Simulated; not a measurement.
Consider the formal exchange of groups at a B–C bond: `BC1=C(C)S1` + `C=CCC` → `B/C=C/CC` + `CC1=CS1`.

Computed with an electronic-structure code on PBE0-D4/def2-TZVP structures; ΔE is electronic, products minus reactants. CCSD(T)/CBS is the MP2 limit (def2-TZVPP, def2-QZVPP) plus CCSD(T) − MP2 in def2-TZVPP, frozen cores. DFT in def2-TZVPP. One conformer a species, not always the lowest.

| species | PBE energy (Eh) |
| --- | --- |
| `BC1=C(C)S1` | -539.97892 |
| `C=CCC` | -157.04874 |
| `B/C=C/CC` | -182.44633 |
| `CC1=CS1` | -514.55766 |

Question: Work out ΔE.

Answer: ΔE = (-182.44633) + (-514.55766) − (-539.97892) − (-157.04874) = 0.02367 Eh = +62.1 kJ/mol. CCSD(T)/CBS gives +39.9 kJ/mol.

Largest T1 diagnostic among the species: 0.018.

In def2-TZVPP, CCSD(T) changes the Hartree–Fock value by +13.5 kJ/mol (the triples alone add +5.8 kJ/mol) and MP2 changes it by +12.3 kJ/mol. From PBE to PBE0 (25 % exact exchange), in def2-TZVPP and without D4, ΔE moves by −13.0 kJ/mol.

Wall-clock times of runs on species here: PBE0-D4/def2-TZVP vibrational analysis (3 runs), 80 s to 3.8 min each. They ran on 2 threads of Arm Neoverse V1 or Arm Neoverse V2 (where recorded). Some shared hosts; development build.
